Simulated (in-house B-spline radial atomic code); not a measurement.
Settings and results of a run for the berkelium ion Bk⁴⁺. Level of theory: scalar-relativistic (X2C) BP86, spin-polarised, spherical fractional occupations, Fermi nucleus of rms radius 5.81532 fm; calculated with an all-electron radial atomic-structure program (B-spline basis).

Command:
```bash
python run_scf.py task.json out
```
Settings (nuclear radius in fm, mass in u):
```
Z                97
configuration    [Rn] 5f7
hamiltonian      x2c
method           b88,p86
spin_polarised   True
nucleus          fermi
rms_radius       5.81532
atomic_mass      247.07031
speed_of_light   137.035999084
```

Output (hartree, bohr):
```
 radial grid: 73 intervals, B-splines of order 8, outer radius 40.8511 bohr

 iter        energy (Eh)    residual
    1      -32066.258071    1.75e+00
    2      -32079.377105    7.31e-01
    3      -32088.539525    1.80e-01
    4      -32089.075676    5.44e-02
    5      -32089.127259    2.38e-02
    6      -32089.137346    4.28e-03
    7      -32089.137527    2.08e-03
    8      -32089.137676    1.86e-04
    9      -32089.137677    9.06e-06
   10      -32089.137677    6.88e-07

 total energy                    -32089.13768
 kinetic                           40532.5522
 electron-nucleus                 -83852.5867
 Hartree                           11770.7828
 exchange-correlation               -539.8859

 orbital      occ     eigenvalue          <r>       <r^2>       <1/r>       r_max
 1s up      1.000     -4832.0807    0.0116228 0.000197476     159.135    0.006251
 1s down    1.000     -4832.0808    0.0116228 0.000197476     159.135    0.006251
 2s up      1.000      -923.1544    0.0517509  0.00325076     38.4226      0.0442
 2s down    1.000      -923.1534    0.0517507  0.00325073     38.4227      0.0442
 2p up      3.000      -759.9309    0.0490519  0.00297089     26.6471      0.0376
 2p down    3.000      -759.9299    0.0490516  0.00297084     26.6472      0.0376
 3s up      1.000      -238.3499     0.135733    0.021258     13.4096      0.1264
 3s down    1.000      -238.3151     0.135725   0.0212556     13.4109      0.1264
 3p up      3.000      -193.3817     0.140554   0.0230534     10.3486      0.1296
 3p down    3.000      -193.3453     0.140545   0.0230506     10.3496      0.1296
 3d up      5.000      -154.2658     0.129375   0.0195661     9.25685      0.1067
 3d down    5.000      -154.2370     0.129362   0.0195624     9.25772      0.1066
 4s up      1.000       -63.8310      0.29369   0.0975451     5.61842      0.2809
 4s down    1.000       -63.8091     0.293725   0.0975622     5.61681      0.2809
 4p up      3.000       -49.0654     0.317045    0.114316     4.55925      0.3011
 4p down    3.000       -49.0471      0.31705    0.114308     4.55849      0.3011
 4d up      5.000       -34.3601     0.329904    0.125249     4.03155      0.3052
 4d down    5.000       -34.3399     0.329855    0.125188     4.03135      0.3052
 5s up      1.000       -15.8250     0.602431    0.405843     2.48451       0.576
 5s down    1.000       -15.7184     0.600777    0.403664     2.49452       0.575
 5p up      3.000       -11.1149     0.676842    0.514179     2.04643      0.6393
 5p down    3.000       -10.9790     0.674683    0.511071     2.05557      0.6377
 4f up      7.000       -19.6843     0.321771    0.120569     3.67498      0.2621
 4f down    7.000       -19.6516     0.321666    0.120441     3.67514      0.2622
 5d up      5.000        -6.2018     0.787275     0.70307     1.69301      0.7186
 5d down    5.000        -6.0404     0.785159    0.700005     1.70032      0.7161
 6s up      1.000        -3.6180      1.29401     1.86564     1.05556         1.2
 6s down    1.000        -3.4768      1.30769     1.90631     1.04114       1.205
 6p up      3.000        -2.4220      1.55986     2.71779    0.835048       1.418
 6p down    3.000        -2.3184      1.58644     2.81198    0.817354       1.434
 5f up      7.000        -1.8062      1.10545     1.44976     1.18384      0.8831
```

Time taken, with all properties: 0.36 s on 1 thread of Arm Neoverse V2 (shared host).

One-electron X2C: radii and densities carry no picture-change correction, so inner-shell <1/r> comes out high (for 1s by about 2 % at Z = 33, 5 % at 54, 10 % at 75, 30 % at 118) and <r> low.
